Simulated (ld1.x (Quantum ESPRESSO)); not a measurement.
## praseodymium (Pr): TM pseudisation with revPBE, scalar-relativistic reference atom.

* Element: Pr (Z = 59)
* Generator: ld1.x (Quantum ESPRESSO) 7.5
* Type: norm-conserving Troullier–Martins (Kleinman–Bylander form)
* Functional: revPBE
* Relativity: scalar-relativistic
* Frozen core: [Kr] 4d10 4f2
* Valence charge: 11
* Reference configuration: 5s2 5p6 5d1 6s2 6p0
* Partial waves: 5s (bound): rc 2.25 bohr; 5p (bound): rc 1.85 bohr; 5d (bound): rc 2.85 bohr
* Local potential: all-electron potential smoothed inside 1.85 bohr (lloc = -1)
* Core correction: a·sin(br)/r model core, default radius (core density twice the valence density)

Occupied shells without a wave of their own: 6s. They enter only through the test configuration that unscreens the potential, and ld1.x also counts them in the model core charge.

All-electron outer shells of the reference configuration (revPBE, scalar-relativistic, ld1.x):

| shell | level (eV) | outermost node (bohr) | outermost maximum (bohr) |
| --- | --- | --- | --- |
| 4d | -116.88 | 0.30 | 0.64 |
| 5s | -42.16 | 0.73 | 1.35 |
| 5p | -23.97 | 0.79 | 1.51 |
| 4f | -6.19 | – | 0.68 |
| 6s | -3.76 | 1.78 | 3.71 |
| 5d | -2.96 | 0.90 | 2.11 |
| 6p | -1.33 | 2.11 | 4.82 |

(1) Does the generator finish with these settings?

Results:

(1) No. ld1.x (Quantum ESPRESSO) 7.5 stopped with "run_pseudo: Errors in PS-KS equation": the pseudo-atom solver did not find the valence states with the expected number of nodes, which is the usual sign of a ghost state. Before that it printed "Warning: n=1, l=0 expected 0 nodes, found 1".

The calculation behind this lasted 0.78 s of wall time on one thread (processor not recorded).
